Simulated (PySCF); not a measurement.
How exact exchange moves a shielding

Molecule: `[GeH3][CH2][SiH3]`, CH₈GeSi.

Cartesian coordinates in Å; atom numbers follow the order of the lines, from 1:
```xyz
11

Si    1.500    0.641   -0.004
C     0.244   -0.752   -0.134
Ge   -1.622   -0.194    0.082
H     2.894    0.125   -0.176
H     1.245    1.672   -1.057
H     1.406    1.305    1.334
H     0.467   -1.514    0.631
H     0.347   -1.241   -1.117
H    -1.989    0.840   -0.999
H    -1.820    0.446    1.469
H    -2.562   -1.408   -0.049
```

GIAO shieldings (ppm, equivalent atoms averaged) in PySCF on the PBE0-D3(BJ)/def2-SVP geometry, basis pcSseg-2, gas phase, non-relativistic:

| functional | exact exchange (%) | σ(Si1) | σ(Ge3) |
| --- | --- | --- | --- |
| BLYP | 0 | 380.3 | 1463.7 |
| BP86 | 0 | 390.7 | 1481.3 |
| PBE | 0 | 392.7 | 1492.3 |
| B3LYP | 20 | 391.8 | 1507.8 |
| PBE0 | 25 | 406.4 | 1545.1 |
| BHandHLYP | 50 | 408.7 | 1571.3 |
| HF | 100 | 440.0 | 1670.5 |

Q: Fit each shielding as a line in the percentage of exact exchange.

A: σ(Si1) = 387.3 + 0.51 x (rms 5.1 ppm); σ(Ge3) = 1480.0 + 1.91 x (rms 11.0 ppm). The functionals also differ in their semilocal parts, which the line can't hold; Hartree–Fock has no correlation at all.

Q: What does the line predict for mPW1PW91 (25 %), and what does the run give?

A: σ(Si1): 400.1 predicted, 404.5 computed; σ(Ge3): 1527.8 predicted, 1537.5 computed ppm.

Run times: 8 timed runs behind this (inputs of 11 atoms) needed 16 to 29 s of wall time each (median 26 s), on one thread of Arm Neoverse V1 or Arm Neoverse V2. Of these: HF/pcSseg-2 NMR shielding, 16 s; B3LYP/pcSseg-2 NMR shielding, 21 s; PBE0/pcSseg-2 NMR shielding, 25 s; mPW1PW91/pcSseg-2 NMR shielding, 26 s; PBE/pcSseg-2 NMR shielding, 29 s; BP86/pcSseg-2 NMR shielding, 29 s. This isn't a like-for-like benchmark. The hosts were shared with other jobs.
